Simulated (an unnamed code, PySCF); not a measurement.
Caution: the highest occupied level lies above zero, so the state may not be bound. Another site gives an ion 1.04 eV lower (`CC(=O)[O-]`) at the level frozen-core CCSD(T)/aug-cc-pVTZ // PBE-D3(BJ)/def2-TZVPD (unnamed code).

Delta-SCF ions had no search for a lower state. 

Cartesian coordinates (Å):
SMILES: C([CH2-])(=O)O
```xyz
7

C     -1.0655    -0.1207     0.0910
C      0.2475     0.2926    -0.0273
O      0.7615     1.4473    -0.0811
O      1.2059    -0.7922    -0.1037
H     -1.3225    -1.1789     0.1210
H     -1.8551     0.6265     0.1551
H      2.0297    -0.2733    -0.1790
```
Charge -1, spin multiplicity 1.

Question: Give the vertical detachment energy (Delta-SCF), total energy and HOMO at the level PBE-D3(BJ)/def2-TZVPD (PySCF).

Answer: 
```yaml
vertical detachment energy (Delta-SCF): 1.97 eV
total_energy: -228.3363 Ha
HOMO: 1.22 eV
```
